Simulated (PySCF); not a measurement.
PySCF input (BP86/def2-TZVPD):

```python
from pyscf import gto, scf, dft

mol = gto.M(
    atom='''
    Se   -0.00000000   -0.00000000   -0.04223725
    H     0.00000000    0.00000000    1.43606650
    ''',
    basis='def2-tzvpd',
    charge=-1,
    spin=0,
    verbose=4,
)

mf = dft.RKS(mol, xc='bp86').density_fit(auxbasis='def2-universal-jkfit')
mf.grids.level = 3
mf.conv_tol = 1e-9
mf.max_cycle = 100
mf.max_memory = 1500
mf.kernel()
if not mf.converged:
    mf = mf.newton()
    mf.kernel(mf.make_rdm1())
mf.analyze()
```

End of the output:

```
Extra cycle  E= -2402.47973869227  delta_E= -3.64e-12  |g|= 5.03e-07  |ddm|= 1.25e-06
converged SCF energy = -2402.47973869227
**** SCF Summaries ****
Total Energy =                       -2402.479738692270075
Nuclear Repulsion Energy =              12.170722810707881
One-electron Energy =                -3377.323204893802995
Two-electron Energy =                  962.672743390825076
Two-electron Coulomb Energy =         1050.600860816219665
DFT Exchange-Correlation Energy =      -87.928117425394561
HOMO-LUMO gap [eV] =                     3.389708914526121
**** MO energy ****
MO #1   energy= -451.973311737237  occ= 2
MO #2   energy= -57.1747575614668  occ= 2
MO #3   energy= -51.3234545298909  occ= 2
MO #4   energy= -51.3208674171377  occ= 2
MO #5   energy= -51.3208674171376  occ= 2
MO #6   energy= -7.28419105923841  occ= 2
MO #7   energy= -5.2772161888182   occ= 2
MO #8   energy= -5.26864884032972  occ= 2
MO #9   energy= -5.26864884032971  occ= 2
MO #10  energy= -1.71636999640673  occ= 2
MO #11  energy= -1.71346688053277  occ= 2
MO #12  energy= -1.71346688053276  occ= 2
MO #13  energy= -1.70694881519333  occ= 2
MO #14  energy= -1.70694878203804  occ= 2
MO #15  energy= -0.368982869519104 occ= 2
MO #16  energy= -0.104034102857703 occ= 2
MO #17  energy= 0.0221780781717696 occ= 2
MO #18  energy= 0.0221780781717716 occ= 2
MO #19  energy= 0.14674758418792   occ= 0
MO #20  energy= 0.147194727466503  occ= 0
MO #21  energy= 0.152814482241365  occ= 0
MO #22  energy= 0.152814482241374  occ= 0
MO #23  energy= 0.210042625701505  occ= 0
MO #24  energy= 0.252309463115598  occ= 0
MO #25  energy= 0.252309463115604  occ= 0
MO #26  energy= 0.26101588179776   occ= 0
MO #27  energy= 0.261015886978349  occ= 0
MO #28  energy= 0.325549835874168  occ= 0
MO #29  energy= 0.366406679220009  occ= 0
MO #30  energy= 0.399785694339689  occ= 0
MO #31  energy= 0.399785694339694  occ= 0
MO #32  energy= 0.488562496626559  occ= 0
MO #33  energy= 0.488562496626603  occ= 0
MO #34  energy= 0.499343667300432  occ= 0
MO #35  energy= 0.53228668303386   occ= 0
MO #36  energy= 0.569495954587205  occ= 0
MO #37  energy= 0.569495954587215  occ= 0
MO #38  energy= 0.579617472116527  occ= 0
MO #39  energy= 0.579617473819436  occ= 0
MO #40  energy= 0.771301527636439  occ= 0
MO #41  energy= 1.05390749622646   occ= 0
MO #42  energy= 1.40500721773402   occ= 0
MO #43  energy= 1.40500721773403   occ= 0
MO #44  energy= 1.43506121032674   occ= 0
MO #45  energy= 1.4710387996737    occ= 0
MO #46  energy= 1.47103889375749   occ= 0
MO #47  energy= 1.47769773250287   occ= 0
MO #48  energy= 1.47769773250289   occ= 0
MO #49  energy= 1.5218199189541    occ= 0
MO #50  energy= 1.52181997268257   occ= 0
MO #51  energy= 1.53592864163147   occ= 0
MO #52  energy= 1.53592864163148   occ= 0
MO #53  energy= 1.62089534239322   occ= 0
MO #54  energy= 1.65337835476664   occ= 0
MO #55  energy= 1.65337835476677   occ= 0
MO #56  energy= 1.8094733226668    occ= 0
MO #57  energy= 2.10011457101893   occ= 0
MO #58  energy= 2.10011457101894   occ= 0
MO #59  energy= 2.62567950457838   occ= 0
MO #60  energy= 2.96822778629061   occ= 0
MO #61  energy= 3.70869298953998   occ= 0
MO #62  energy= 3.70869298954005   occ= 0
MO #63  energy= 3.71298084142902   occ= 0
MO #64  energy= 3.71298116307311   occ= 0
MO #65  energy= 3.84413989851564   occ= 0
MO #66  energy= 6.85220318651356   occ= 0
 ** Mulliken pop on meta-lowdin orthogonal AOs  **
 ** Mulliken pop  **
pop of  0 Se 1s           1.99997
pop of  0 Se 2s           1.99959
pop of  0 Se 3s           1.99862
pop of  0 Se 4s           1.87254
pop of  0 Se 5s           0.00594
pop of  0 Se 6s           0.00094
pop of  0 Se 7s           0.00055
pop of  0 Se 2px          1.99998
pop of  0 Se 2py          1.99998
pop of  0 Se 2pz          1.99998
pop of  0 Se 3px          1.99978
pop of  0 Se 3py          1.99978
pop of  0 Se 3pz          1.99972
pop of  0 Se 4px          1.94324
pop of  0 Se 4py          1.94324
pop of  0 Se 4pz          1.13938
pop of  0 Se 5px          0.03824
pop of  0 Se 5py          0.03824
pop of  0 Se 5pz          0.00226
pop of  0 Se 6px          0.00685
pop of  0 Se 6py          0.00685
pop of  0 Se 6pz          0.00109
pop of  0 Se 7px          0.00117
pop of  0 Se 7py          0.00117
pop of  0 Se 7pz          0.00007
pop of  0 Se 3dxy         1.99982
pop of  0 Se 3dyz         1.99978
pop of  0 Se 3dz^2        1.99969
pop of  0 Se 3dxz         1.99978
pop of  0 Se 3dx2-y2      1.99982
pop of  0 Se 4dxy         0.00015
pop of  0 Se 4dyz         0.00097
pop of  0 Se 4dz^2        0.00587
pop of  0 Se 4dxz         0.00097
pop of  0 Se 4dx2-y2      0.00015
pop of  0 Se 5dxy         0.00002
pop of  0 Se 5dyz         0.00004
pop of  0 Se 5dz^2        0.00027
pop of  0 Se 5dxz         0.00004
pop of  0 Se 5dx2-y2      0.00002
pop of  0 Se 6dxy         0.00000
pop of  0 Se 6dyz         0.00001
pop of  0 Se 6dz^2        0.00023
pop of  0 Se 6dxz         0.00001
pop of  0 Se 6dx2-y2      0.00000
pop of  0 Se 7dxy         0.00000
pop of  0 Se 7dyz         0.00001
pop of  0 Se 7dz^2        0.00003
pop of  0 Se 7dxz         0.00001
pop of  0 Se 7dx2-y2      0.00000
pop of  0 Se 4f-3         0.00000
pop of  0 Se 4f-2         0.00000
pop of  0 Se 4f-1         0.00032
pop of  0 Se 4f+0         0.00063
pop of  0 Se 4f+1         0.00032
pop of  0 Se 4f+2         0.00000
pop of  0 Se 4f+3         0.00000
pop of  1 H 1s            0.96499
pop of  1 H 2s            0.00385
pop of  1 H 3s            0.00045
pop of  1 H 2px           0.00557
pop of  1 H 2py           0.00557
pop of  1 H 2pz           0.00127
pop of  1 H 3px           0.00403
pop of  1 H 3py           0.00403
pop of  1 H 3pz           0.00208
 ** Mulliken atomic charges  **
charge of    0Se =     -1.00815
charge of    1H =      0.00815

WARN: System has nonzero charge -1; the dipole moment is origin-dependent.
Location of origin: [0. 0. 0.]

Dipole moment(X, Y, Z, Debye):  0.00000,  0.00000,  0.06148
```
